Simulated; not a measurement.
Reaction (redistribution): `BS[SiH3]` + `C[CH]([GeH3])Br` → `B[CH]([GeH3])Br` + `CS[SiH3]`

Gas-phase electronic energies from the program, PBE0-D4/def2-TZVP geometries. CCSD(T)/CBS adds triple-zeta CCSD(T) − MP2 to the extrapolated MP2 energy (def2 sets, frozen cores). Functionals use def2-TZVPP. B3LYP here is the variant with VWN-RPA as its local correlation; programs differ in this. For Br, Ge outer-core shells are correlated without core-valence functions, which leaves a few kJ/mol of doubt a bond. Scalar relativity is left out up to krypton.

```tsv
level	ΔE (kJ/mol)	difference from CCSD(T)/CBS
PBE-D4	85.6	-4.0
r2SCAN-D4	87.7	-1.9
ωB97M-V	85.3	-4.3
B3LYP	85.3	-4.3
MP2/def2-TZVPP	92.6	3.0
CCSD/def2-TZVPP	90.4	0.8
HF/def2-QZVPP	86.3	-3.3
MP2/def2-QZVPP	91.3	1.7
SCS-MP2/def2-QZVPP	89.5	-0.1
HF/CBS(def2)	86.2	-3.4
CCSD(T)/CBS	89.6	0
```

Largest T1 diagnostic among the species: 0.014.

In def2-TZVPP, CCSD(T) changes the Hartree–Fock value by +4.2 kJ/mol (the triples alone add +1.1 kJ/mol) and MP2 changes it by +5.4 kJ/mol.

CCSD(T)/CBS has its own doubt, a few kJ/mol and more with outer-core shells, so smaller differences from it don't rank the levels.

Wall times of runs on species here (8 to 11 atoms): PBE-D4/def2-TZVPP single point (4 runs), 1.1 to 4 s each; PBE0-D4/def2-TZVP vibrational analysis (3 runs), 39 s to 3.2 min each. They ran on 2 to 4 threads of various AMD EPYC and Arm Neoverse processors. The hosts were shared, so the times are rough. The program was a development build.
